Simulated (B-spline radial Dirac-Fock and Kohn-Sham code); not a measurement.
## EELS cross sections of the Cn O6 (5f5/2) edge

System: neutral copernicium in the configuration [Rn] 5f14 6d10 7s2 (predicted ground configuration). The computed values come from a radial B-spline solver: the first Born approximation with generalised oscillator strengths from a Dirac-Hartree-Slater potential (longitudinal and transverse terms; continuum final states only, so no white lines or fine structure). The edge is taken at 86.09 eV (orbital energy of the model).

Input of the calculation (task.json; shells as n, l, electrons):

```json
{"items": [{
  "Z": 112,
  "q": 0,
  "cfg": [[1, 0, 2], [2, 0, 2], [2, 1, 6], [3, 0, 2], [3, 1, 6], [3, 2, 10], [4, 0, 2], [4, 1, 6], [4, 2, 10], [4, 3, 14], [5, 0, 2], [5, 1, 6], [5, 2, 10], [5, 3, 14], [6, 0, 2], [6, 1, 6], [6, 2, 10], [7, 0, 2]],
  "A": 285,
  "rrms": 6.0716,
  "do": "eels",
  "beams": [[60, 20], [60, 50], [80, 5], [80, 10], [80, 20], [100, 5], [100, 10], [100, 20], [120, 10], [120, 20], [200, 5], [200, 50], [300, 5], [300, 10]]
}]}
```

Run with: `python xray2_run.py task.json out`

Edge shape dσ/dE in barn per eV:

```csv
E − edge (eV),"80 kV, 5 mrad","100 kV, 10 mrad","300 kV, 10 mrad"
1,146,170,110
3,169,198,129
6,186,220,145
10,193,234,157
15,195,244,170
20,201,258,185
30,268,340,241
40,489,607,415
50,914,1130,770
65,1870,2370,1620
80,2420,3140,2190
100,1410,1900,1360
125,478,673,506
150,163,242,192
200,20.1,36.1,35.2
250,4.58,10.7,13.1
300,4.52,9.72,11.0
```

For the first setting the maximum lies 80 eV above the edge, a delayed edge: the centrifugal barrier keeps slow electrons of high angular momentum away from the core. The intensity 300 eV above the edge is 0.19 % of the maximum.
